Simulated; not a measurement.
He+, 1 electrons, occupied as 1s0.5 2s0.5 (fractional occupations, a model configuration). Calculated with a radial shooting solver on a logarithmic mesh with Libxc functionals: scalar-relativistic Kohn-Sham, r2SCAN, spin-polarised, spherical densities, finite nucleus; open shells are filled with parallel spins first; meta-GGA in the generalised Kohn-Sham scheme; Gaussian nuclear charge, rms radius 1.6755 fm.

Radial electron density D(r) = 4 pi r^2 rho(r):

r (bohr),D(r) (e/bohr)
0.05398,0.04492
0.06541,0.06296
0.07989,0.08857
0.0968,0.1214
0.1173,0.1639
0.1421,0.2174
0.1722,0.2820
0.2086,0.3562
0.2528,0.4352
0.3063,0.5110
0.3712,0.5710
0.4497,0.6008
0.5493,0.5855
0.6656,0.5205
0.8064,0.4148
0.9771,0.2923
1.184,0.1859
1.435,0.1253
1.738,0.1183
2.106,0.1461
2.552,0.1747
3.092,0.1724
3.747,0.1319
4.576,0.07257
5.545,0.02865
6.719,0.007548
8.141,0.001248
9.864,0.0001206

D(r) has 2 maxima, at r = 0.468, 2.79 bohr, and minima at 1.62 bohr, inside which lie 0.51 electrons.

Time and hardware: the calculation behind this took 0.17 s of wall time on one thread (processor not recorded).
